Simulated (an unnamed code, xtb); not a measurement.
One start, two levels: C3H10Si, drawn as CC(C)[SiH3].

```xyz
14

Si    -0.3635     1.1609    -1.1433
C     -0.8495    -0.2558     1.2276
C      1.3118    -0.7564     0.0322
C     -0.1695    -0.4134    -0.1334
H      0.2656     0.9792    -2.4598
H     -1.7929     1.4560    -1.3213
H      0.2843     2.2781    -0.4401
H     -1.9300    -0.0346     1.0931
H     -0.3819     0.5683     1.8088
H     -0.7610    -1.1982     1.8090
H      1.4222    -1.7038     0.6015
H      1.7867    -0.8955    -0.9627
H      1.8453     0.0525     0.5770
H     -0.6675    -1.2375    -0.6885
```
Charge 0, spin multiplicity 1.

With GFN2-xTB as run in xtb the first stationary point (minimum) lies 7.10 kJ/mol below the start; the intended bonds are there; point group Cs.

Question: What does PBE0/def2-TZVP, restricted as run in the unnamed code give from the same start?

Answer: The same connectivity: the first stationary point (minimum) lies 5.92 kJ/mol below the start; the intended bonds are there; point group Cs.
Bond lengths (Å): Si1–C4 1.885, Si1–H5 1.489, Si1–H6 1.489, Si1–H7 1.490, C2–C4 1.527, C2–H8 1.093, C2–H9 1.094, C2–H10 1.095, C3–C4 1.527, C3–H11 1.095, C3–H12 1.093, C3–H13 1.094, C4–H14 1.098; angles (°): C4–Si1–H5 110.8, C4–Si1–H6 110.8, C4–Si1–H7 110.0, H5–Si1–H6 108.5, H5–Si1–H7 108.3, H6–Si1–H7 108.3, C4–C2–H8 112.1, C4–C2–H9 111.2, C4–C2–H10 110.9, H8–C2–H9 107.6, H8–C2–H10 107.7, H9–C2–H10 107.2, C4–C3–H11 110.9, C4–C3–H12 112.1 (the first ones only). PBE0: Another start of this set ends 99.6 kJ/mol lower at this level (C[SiH](C)C; C3v). Bonds are judged by distance (1.2 times the sum of covalent radii, 1.32 for bridging hydrogen, 1.5 where pieces are held stiffly; atoms across a flat four-ring of two O, N, S or halogen bridges, and doubly bridged s-block atoms, are not joined).
